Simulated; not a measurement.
The berkelium ion Bk+, 96 electrons, occupied as [Rn] 5f9 7s1.

Method: Dirac Kohn-Sham, PBE, spin-unpolarised, spherical densities, finite nucleus; open shells fill j = l - 1/2 first; Fermi nuclear charge, rms radius 5.82 fm (estimated from 0.836 A^(1/3) + 0.57 fm); computed with a radial shooting solver on a logarithmic mesh with Libxc functionals.

Energy parts (eV):
part                       energy
total                  -876178.24
kinetic                1104750.37
electron-nucleus      -2290425.41
Hartree                 323881.07
exchange-correlation    -14384.28

Orbitals (lengths in bohr, moments of r in powers of bohr; r(90%) holds 90 % of the orbital's charge):
\begin{tabular}{lrrrrr}
orbital & occ. & eigenvalue (eV) & r(90%) & <r^4> & <r^2> \\ \hline
1s1/2 & 2 & -131704.7 & 0.0235 & 1.474e-07 & 0.0002249 \\
2s1/2 & 2 & -25109.86 & 0.0827 & 0.00001943 & 0.003282 \\
2p1/2 & 2 & -24290.27 & 0.0712 & 0.00001089 & 0.002229 \\
2p3/2 & 4 & -19294.17 & 0.0857 & 0.00002260 & 0.003388 \\
3s1/2 & 2 & -6448.597 & 0.201 & 0.0006894 & 0.02127 \\
3p1/2 & 2 & -6067.163 & 0.193 & 0.0005773 & 0.01897 \\
3p3/2 & 4 & -4900.082 & 0.220 & 0.0009810 & 0.02503 \\
3d3/2 & 4 & -4294.921 & 0.196 & 0.0006120 & 0.01865 \\
3d5/2 & 6 & -4065.568 & 0.203 & 0.0007098 & 0.02024 \\
4s1/2 & 2 & -1696.363 & 0.421 & 0.01362 & 0.09752 \\
4p1/2 & 2 & -1520.104 & 0.422 & 0.01364 & 0.09651 \\
4p3/2 & 4 & -1207.771 & 0.474 & 0.02191 & 0.1228 \\
4d3/2 & 4 & -927.5073 & 0.478 & 0.02227 & 0.1205 \\
4d5/2 & 6 & -871.1641 & 0.494 & 0.02528 & 0.1286 \\
4f5/2 & 6 & -502.0312 & 0.491 & 0.02461 & 0.1186 \\
4f7/2 & 8 & -486.7030 & 0.499 & 0.02615 & 0.1224 \\
5s1/2 & 2 & -388.7080 & 0.849 & 0.2300 & 0.4056 \\
5p1/2 & 2 & -317.2834 & 0.884 & 0.2690 & 0.4348 \\
5p3/2 & 4 & -238.8134 & 0.998 & 0.4375 & 0.5539 \\
5d3/2 & 4 & -133.9032 & 1.13 & 0.7000 & 0.6816 \\
5d5/2 & 6 & -122.2308 & 1.17 & 0.8093 & 0.7319 \\
5f5/2 & 6 & -10.5512 & 1.99 & 8.596 & 1.874 \\
5f7/2 & 3 & -9.1033 & 2.09 & 10.92 & 2.058 \\
6s1/2 & 2 & -60.3361 & 1.90 & 5.743 & 1.992 \\
6p1/2 & 2 & -39.4743 & 2.16 & 9.493 & 2.510 \\
6p3/2 & 4 & -27.4090 & 2.57 & 18.96 & 3.513 \\
7s1/2 & 1 & -9.2236 & 5.28 & 331.9 & 14.86 \\
\end{tabular}

The highest occupied level is 5f7/2 at -9.103 eV. The electron density at the nucleus is 9.453e+06 e/bohr^3. Summed over all electrons, <r^2> = 70.58 bohr^2, which gives a Langevin (diamagnetic) susceptibility term of -55.9 x 10^-6 cm^3/mol. The density falls to 0.001 e/bohr^3 at r = 4.46 bohr.

The calculation behind this needed 0.22 s of wall time on one thread (processor not recorded).
